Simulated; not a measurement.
Cn I, configuration [Rn] 5f14 6d10 7s2 (a chosen configuration; the ground configuration is not known). Method: scalar-relativistic Kohn-Sham, LDA (Slater exchange, Perdew-Wang correlation), spin-polarised, spherical densities, finite nucleus; Fermi nuclear charge, rms radius 6.07 fm (estimated from 0.836 A^(1/3) + 0.57 fm); computed with a radial shooting solver on a logarithmic mesh with Libxc functionals.

Unscreened Slater integrals over Kohn-Sham orbitals (cm^-1). They are taken over the spin-up orbitals. Empty in this configuration: 7p.

integral,value
"F0(6d,6d)",113750
"F2(6d,6d)",59325
"F4(6d,6d)",39372
"F0(6d,7s)",91585
"G2(6d,7s)",32263
"F0(6d,6p)",133040
"F2(6d,6p)",63756
"G1(6d,6p)",70660
"G3(6d,6p)",44403
"F0(6d,5f)",144600
"F2(6d,5f)",41584
"F4(6d,5f)",20417
"G1(6d,5f)",13472
"G3(6d,5f)",12263
"G5(6d,5f)",9948.3
"F0(6d,7p)",56696
"F2(6d,7p)",16242
"G1(6d,7p)",8363.4
"G3(6d,7p)",6052.0
"F0(7s,7s)",80715
"F0(7s,6p)",99256
"G1(7s,6p)",10734
"F0(7s,5f)",103860
"G3(7s,5f)",3992.1
"F0(7s,7p)",54353
"G1(7s,7p)",22634
"F0(6p,6p)",169370
"F2(6p,6p)",92717
"F0(6p,5f)",198890
"F2(6p,5f)",80262
"G2(6p,5f)",37914
"G4(6p,5f)",30436
"F0(6p,7p)",58275
"F2(6p,7p)",9827.5
"G0(6p,7p)",1268.2
"G2(6p,7p)",1736.3
"F0(5f,5f)",278900
"F2(5f,5f)",142360
"F4(5f,5f)",95085
"F6(5f,5f)",70748
"F0(5f,7p)",59328
"F2(5f,7p)",5312.1
"G2(5f,7p)",1011.0
"G4(5f,7p)",915.63
"F0(7p,7p)",44066
"F2(7p,7p)",22493

The calculation behind this took 0.57 s of wall time on one thread (processor not recorded).
